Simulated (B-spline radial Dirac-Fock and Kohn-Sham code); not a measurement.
# Muonic X-ray lines of ²⁹³Lv

Nucleus: ²⁹³Lv, Fermi distribution (skin thickness 2.3 fm), rms radius 6.1226 fm (empirical formula).

The computed values come from a radial B-spline solver: the Dirac equation of a negative muon with reduced mass in the field of a spherical finite nucleus, with the Uehling potential to all orders; nuclear polarisation, deformation, hyperfine structure, self-energy, higher-order vacuum polarisation, relativistic recoil and electron screening are left out. For strongly deformed nuclei the low levels mix with nuclear rotations, which this model lacks.

```tsv
transition	energy (keV)	point nucleus, no QED (keV)
2p3/2 → 1s1/2	7770	39460
2p1/2 → 1s1/2	7414	36220
3p3/2 → 1s1/2	12400	44900
3d5/2 → 2p3/2	4358	5635
3d3/2 → 2p1/2	4562	8685
4f7/2 → 3d5/2	1886	1900
4f5/2 → 3d3/2	2001	2053
5g9/2 → 4f7/2	872.6	867.5
6h11/2 → 5g9/2	470.4	468.2
```

The 2p fine-structure splitting is 356.1 keV, and 2s lies 2656 keV above 2p1/2.
